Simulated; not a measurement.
Reactions of C$_{2}$H$_{8}$OSi$_{2}$, SMILES `O[SiH2]C=C[SiH3]`.

Isolated molecules relaxed with PBE0-D4/def2-TZVP; ΔE leaves out vibrations. CCSD(T)/CBS is the MP2 limit (def2-TZVPP, def2-QZVPP) plus CCSD(T) − MP2 in def2-TZVPP, frozen cores. This one scheme is used for every species. Double bonds are as drawn, so ΔE can hold a change between cis and trans. DFT in def2-TZVPP. For Ge outer-core shells are correlated without core-valence functions, which leaves a few kJ/mol of doubt a bond. Scalar relativity is left out up to krypton. One conformer a species, not always the lowest.

| reaction | CCSD(T)/CBS(def2) (eV) |
| --- | --- |
| `O[SiH2]/C=C/[SiH3]` + `O[SiH2][SiH3]` → `O[SiH2]O[SiH2][SiH3]` + `C=C[SiH3]` | -1.33 |
| `O[SiH2]/C=C/[SiH3]` + `CN[SiH2]Cl` → `CN([SiH2]O)[SiH2]Cl` + `C=C[SiH3]` | -0.66 |
| `O[SiH2]/C=C/[SiH3]` + `PS` → `O[SiH2]PS` + `C=C[SiH3]` | ? |
| `O[SiH2]/C=C/[SiH3]` + `S[CH2][GeH3]` → `[SiH3]S[CH2][GeH3]` + `C=C[SiH2]O` | -0.59 |

Problem. Fill in the missing values. (An estimate is asked.)

Solution. The program gave: `O[SiH2]/C=C/[SiH3]` + `PS` → `O[SiH2]PS` + `C=C[SiH3]`: -0.22 eV.

Largest T1 diagnostic: 0.013, for `O[SiH2]PS`.

Wall times of runs on species here: PBE0-D4/def2-TZVP vibrational analysis (9 runs), 20 s to 4 min each. They ran on 2 to 4 threads of various AMD EPYC, Arm Neoverse and Intel Xeon processors (where recorded). Some shared hosts; development build.
